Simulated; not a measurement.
Values are calculated unless marked as measured or tabulated.
All-electron atom: Lv in [Rn] 5f14 6d10 7s1 7p4 6f1 (a chosen configuration; the ground configuration is not known).

Level of theory: Dirac Kohn-Sham, PBE, spin-unpolarised, spherical densities, finite nucleus; open shells fill j = l - 1/2 first; Fermi nuclear charge, rms radius 6.12 fm (estimated from 0.836 A^(1/3) + 0.57 fm) (a radial shooting solver on a logarithmic mesh with Libxc functionals).

Energy parts (eV):
| part | energy |
|---|---|
| total | -1421483.06 |
| kinetic | 2120028.26 |
| electron-nucleus | -4019254.87 |
| Hartree | 498333.03 |
| exchange-correlation | -20589.49 |

Orbitals (lengths in bohr, moments of r in powers of bohr):
orbital  occ.  eigenvalue (eV)      <r^2>
1s1/2       2        -210987.9  0.0001238
2s1/2       2        -43656.94   0.001744
2p1/2       2        -42729.78   0.001095
2p3/2       4        -29411.32   0.002242
3s1/2       2        -11807.91    0.01164
3p1/2       2        -11315.13    0.01005
3p3/2       4        -8074.564    0.01603
3d3/2       4        -7265.138    0.01168
3d5/2       6        -6738.667    0.01317
4s1/2       2        -3445.271    0.05236
4p1/2       2        -3194.701    0.05034
4p3/2       4        -2260.371    0.07410
4d3/2       4        -1863.293    0.06986
4d5/2       6        -1718.801    0.07645
4f5/2       6        -1199.262    0.06462
4f7/2       8        -1156.252    0.06749
5s1/2       2        -936.6409     0.2000
5p1/2       2        -821.0984     0.2053
5p3/2       4        -546.6579     0.2973
5d3/2       4        -376.4731     0.3298
5d5/2       6        -338.6868     0.3607
5f5/2       6        -135.5212     0.4653
5f7/2       8        -126.9928     0.4872
6s1/2       2        -195.5770     0.7941
6p1/2       2        -151.4144     0.8856
6p3/2       4         -88.6941      1.369
6d3/2       4         -36.1543      2.077
6d5/2       6         -30.5151      2.365
6f5/2       1          -0.4273      310.7
6f7/2       0          -0.4272      310.9
7s1/2       1         -27.4769      4.202
7p1/2       2         -16.5747      5.722
7p3/2       2          -9.1056      10.29
7d3/2       0          -1.8657      40.15
7d5/2       0          -1.6816      48.04

The highest occupied level is 6f5/2 at -0.427 eV. The configuration is held as typed, so some empty levels lie below it. Summed over all electrons, <r^2> = 392.9 bohr^2, which gives a Langevin (diamagnetic) susceptibility term of -311 x 10^-6 cm^3/mol. The electron density at the nucleus is 5.052e+07 e/bohr^3.

Timing: the run behind this took 0.26 s of wall time on one thread (processor not recorded).
